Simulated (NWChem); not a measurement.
Molecule: C$_{3}$H$_{6}$BN; SMILES C1=NCB1C

```xyz
11

C     -0.0438    -1.9339     0.1448
B     -0.0160    -0.4396    -0.3129
C     -1.0524     0.6911    -0.2255
N     -0.1340     1.3747     0.3949
C      1.0794     0.6971    -0.1529
H      0.7689    -2.5117    -0.3235
H     -1.0016    -2.4401    -0.0438
H      0.1430    -1.9685     1.2337
H     -2.1182     0.9446    -0.1681
H      1.4148     1.2161    -1.0593
H      1.9120     0.6087     0.5622
```
Atoms are numbered in this order, from 1.

All runs: NWChem. Geometry: optimised at PBE0/def2-SVP.

Q: What does the run give for CAM-B3LYP/def2-SVP? Quantities: highest occupied level (eV); orbital gap (eV); dipole (D).

A: 
| Property | Value |
|---|---|
| highest occupied level (eV) | -8.23 |
| orbital gap (eV) | 8.47 |
| dipole (D) | 1.41 |
